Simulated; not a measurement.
The structure below was handed to an optimiser as a first guess. [TiCl3(OSiH3)]+ (intended: bonds 3 Cl–Ti, 3 H–Si, 1 O–Si, 1 O–Ti), every atom displaced at random, sigma 0.20 A.

```xyz
9

Ti    -0.6731     0.7823     0.7448
Cl    -0.9766     2.8083     0.5616
Cl    -0.4248     0.1322     2.6465
Cl    -3.0923     0.5032     0.4056
O      0.2592     0.1663    -0.3041
Si     0.8293    -0.6796    -0.9256
H      2.1376    -1.2308     0.2183
H      1.3958    -0.4336    -2.3659
H      0.5449    -2.0482    -0.9813
```
Charge +1, spin multiplicity 2.

Problem. Describe the outcome of relaxing it with PBE0/def2-TZVP, unrestricted.

Solution. After 20 energy evaluations the energy has fallen by 11.28 eV and the intended Cl3Ti–O–SiH3 connectivity is kept. Against the start: Ti1···Si6, a contact across the bridging O and not a true bond, opens beyond the distance limit (2.68 → 3.45 Å). Newly counted as bonds: Si6–H7 (1.82 → 1.57 Å). The end point (C1): very flat minimum (lowest mode 6 cm⁻¹; its symmetry is not resolved).

Final geometry:
```xyz
9

Ti    -1.1092     0.9633     0.9446
Cl    -0.7349     3.0424     0.6114
Cl    -0.7471     0.4513     2.9894
Cl    -3.1019     0.4417     0.3671
O      0.0752    -0.0317    -0.1381
Si     1.0647    -0.7854    -1.0898
H      2.2359    -1.4751    -0.2941
H      1.4004    -0.2576    -2.4150
H      0.9169    -2.3488    -0.9755
```

Another start of this set ends 0.195 eV lower at this level (same bonds; that end against this one: O–Ti 1.70 against 1.89 Å; O–Si 1.73 against 1.57 Å; sorted bond angles differing by up to 48°, perhaps another electronic state; C1). At the end point <S²> = 0.76. The multiplicity was held at 2; other spin states were not compared, and one may lie lower. Bonds are judged by distance (1.2 times the sum of covalent radii, 1.32 for bridging hydrogen, 1.5 where pieces are held stiffly; atoms across a flat four-ring of two O, N, S or halogen bridges, and doubly bridged s-block atoms, are not joined).
